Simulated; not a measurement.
Trial structure: Ge2F4, start arrangement: direct bond, ends staggered.

```xyz
6

Ge     0.0000     0.0000    -1.2000
Ge     0.0000     0.0000     1.2000
F      1.5329     0.0000    -2.0850
F     -1.5329     0.0000    -2.0850
F      0.0000     1.5329     2.0850
F      0.0000    -1.5329     2.0850
```
Charge 0, spin multiplicity 1.

**Question.** Where does a relaxation with PBE-D3(BJ)/def2-TZVP, restricted take it?

**Answer.** After 11 energy evaluations the energy has fallen by 63.1 kcal/mol and it ends as separated F2Ge + F2Ge (closest contact Ge1···Ge2 4.5 Å). Against the start: No longer counted as bonds: Ge1–Ge2 (2.40 → 4.48 Å). The end point keeps the D2d symmetry of the start and may be a shallow saddle point (19i cm⁻¹, 19i cm⁻¹, 11i cm⁻¹, 11i cm⁻¹; these modes are too soft to decide).

Final geometry:
```xyz
6

Ge     0.0000     0.0000    -2.2381
Ge     0.0000     0.0000     2.2381
F      1.3374     0.0000    -3.3979
F     -1.3374     0.0000    -3.3979
F      0.0000     1.3374     3.3979
F      0.0000    -1.3374     3.3979
```

Another start of this set ends 20.5 kcal/mol lower at this level (three-dimensional, 6 bonds (2 F with 1 neighbour, 2 F with 2 neighbours, 2 Ge with 3 neighbours); C2v). Distances between the pieces and their soft modes are only loosely converged. Bonds are judged by distance (1.2 times the sum of covalent radii, 1.32 for bridging hydrogen, 1.5 where pieces are held stiffly; atoms across a flat four-ring of two O, N, S or halogen bridges, and doubly bridged s-block atoms, are not joined).
